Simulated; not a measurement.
The numbers below are computed, except where a source is named.
In+, configuration [Kr] 4d10 5s1.5 5d0.5 (fractional occupations, a model configuration).

Level of theory: Dirac Kohn-Sham, PBEsol, spin-unpolarised, spherical densities, finite nucleus; open shells fill j = l - 1/2 first; Fermi nuclear charge, rms radius 4.6156 fm (a radial shooting solver on a logarithmic mesh with Libxc functionals).

Energy parts (Ry):
total: -11759.92379
kinetic: 12355.38270
electron-nucleus: -28509.04624
Hartree: 4707.61322
exchange-correlation: -313.87348

Orbitals (lengths in bohr, moments of r in powers of bohr; <r^-3> diverges for s and p1/2; r(max) is where P^2 peaks):
orbital  occ.  eigenvalue (Ry)   r(max)      <r>  <r^-3>   <1/r>  small-component weight
1s1/2       2        -2038.150  0.01922  0.02972       -   51.84                3.23e-02
2s1/2       2        -305.7336   0.1088   0.1282       -   11.99                6.81e-03
2p1/2       2        -285.2164  0.08385   0.1085       -   11.98                6.84e-03
2p3/2       4        -269.7300  0.08828   0.1138    4017   11.19                6.54e-03
3s1/2       2        -58.59913   0.3159   0.3486       -   4.225                1.95e-03
3p1/2       2        -50.31629   0.3022   0.3396       -   4.133                1.90e-03
3p3/2       4        -47.51914   0.3123   0.3507   738.9   3.940                1.82e-03
3d3/2       4        -32.85238   0.2564   0.3224   115.3   3.784                1.70e-03
3d5/2       6        -32.27907   0.2594   0.3259   107.9   3.734                1.68e-03
4s1/2       2         -9.51741   0.7698   0.8481       -   1.644                5.17e-04
4p1/2       2         -6.81089   0.7992   0.9012       -   1.525                4.57e-04
4p3/2       4         -6.32042   0.8241   0.9317   129.4   1.462                4.32e-04
4d3/2       4         -2.13970   0.9257    1.164   13.20   1.153                2.85e-04
4d5/2       6         -2.07584   0.9359    1.180   12.20   1.136                2.78e-04
5s1/2     1.5         -1.23364    2.078    2.419       -  0.5322                6.98e-05
5d3/2     0.5         -0.26291    4.998    5.849  0.3314  0.2113                1.15e-05
5d5/2       0         -0.26131    5.049    5.891  0.3133  0.2098                1.14e-05

The highest occupied level is 5d3/2 at -3.577 eV. The electron density at the nucleus is 1.745e+05 e/bohr^3.

Time and hardware: the run behind this needed 0.19 s (wall time) on one thread (processor not recorded).
